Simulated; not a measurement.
Cn I, 112 electrons, occupied as [Rn] 5f14 6d8 7s2 7p2 (a chosen configuration; the ground configuration is not known).

All-electron calculation, scalar-relativistic Kohn-Sham, PBEsol, spin-unpolarised, spherical densities, point nucleus. Program: a radial shooting solver on a logarithmic mesh with Libxc functionals.

Energy parts (eV):
total: -1280535.84
kinetic: 1729210.28
electron-nucleus: -3445633.22
Hartree: 454231.18
exchange-correlation: -18344.08

Orbitals (lengths in bohr, moments of r in powers of bohr; <r^-3> diverges for s and p1/2; r(max) is where P^2 peaks):
| orbital | occ. | eigenvalue (eV) | <r^-3> | r(max) | <1/r> | <r^4> |
|---|---|---|---|---|---|---|
| 1s | 2 | -193745.6 | - | 0.005190 | 192.5 | 6.057e-08 |
| 2s | 2 | -39463.26 | - | 0.03402 | 45.22 | 7.379e-06 |
| 2p | 6 | -29384.42 | 116500 | 0.03186 | 31.37 | 9.222e-06 |
| 3s | 2 | -10567.93 | - | 0.09877 | 16.00 | 0.0002645 |
| 3p | 6 | -7886.129 | 30670 | 0.1080 | 12.28 | 0.0004019 |
| 3d | 10 | -6311.035 | 2679 | 0.08952 | 11.04 | 0.0003248 |
| 4s | 2 | -3018.075 | - | 0.2192 | 6.960 | 0.004951 |
| 4p | 6 | -2153.230 | 8901 | 0.2468 | 5.579 | 0.008222 |
| 4d | 10 | -1554.158 | 733.3 | 0.2497 | 4.988 | 0.01001 |
| 4f | 14 | -997.7048 | 172.1 | 0.2103 | 4.628 | 0.009107 |
| 5s | 2 | -785.3975 | - | 0.4370 | 3.288 | 0.07164 |
| 5p | 6 | -498.3239 | 2544 | 0.5034 | 2.658 | 0.1340 |
| 5d | 10 | -280.4324 | 184.8 | 0.5539 | 2.269 | 0.2305 |
| 5f | 14 | -81.3062 | 31.42 | 0.6129 | 1.829 | 0.5697 |
| 6s | 2 | -146.4406 | - | 0.8669 | 1.492 | 1.246 |
| 6p | 6 | -69.5502 | 510.8 | 1.058 | 1.137 | 3.259 |
| 6d | 8 | -14.9523 | 21.94 | 1.367 | 0.7854 | 16.44 |
| 7s | 2 | -14.4209 | - | 1.979 | 0.5631 | 51.43 |
| 7p | 2 | -3.2069 | 36.66 | 2.952 | 0.3406 | 432.6 |

The highest occupied level is 7p at -3.207 eV. The density falls to 0.001 e/bohr^3 at r = 4.93 bohr.

Time and hardware: the run behind this took 0.24 s of wall time on one thread (processor not recorded).
